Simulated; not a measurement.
Task: These are the eigenvalues of the occupied orbitals of an atom or ion with whole-number occupations (hartree). All-electron calculation, Dirac Kohn-Sham, exchange-only PBE, spin-unpolarised, spherical densities, finite nucleus; Fermi nuclear charge, rms radius of each element as measured or else 0.836 A^(1/3) + 0.57 fm. Program: a radial shooting solver on a logarithmic mesh with Libxc functionals.

orbital  eigenvalue
1s1/2     -4855.952
2s1/2     -938.6008
2p1/2     -908.4865
2p3/2     -724.8775
3s1/2     -252.7752
3p1/2     -238.7676
3p3/2     -195.8551
3d3/2     -173.6376
3d5/2     -165.2042
4s1/2     -77.85434
4p1/2     -71.38353
4p3/2     -59.83905
4d3/2     -49.55071
4d5/2     -47.46120
4f5/2     -33.93550
4f7/2     -33.36252
5s1/2     -29.18677
5p1/2     -26.50554
5p3/2     -23.38119
5d3/2     -19.30981
5d5/2     -18.79231

Which element is it, and in what charge state? The configuration may be excited. Open shells, if any, fill j = l - 1/2 first.

Result: Z = 97, berkelium, charge +20: Bk20+ in [Xe] 4f14 5d9. The list shows which subshells hold electrons but not how many an open one holds; the 1s level, -4856 hartree, gives Z - s = 98.5 by -(Z - s)^2/2, which with screening and relativity narrows Z to a few neighbours, and the depths of the outer levels then fix element, charge and occupations together.

The run behind this took 0.17 s of wall time on one thread (processor not recorded).
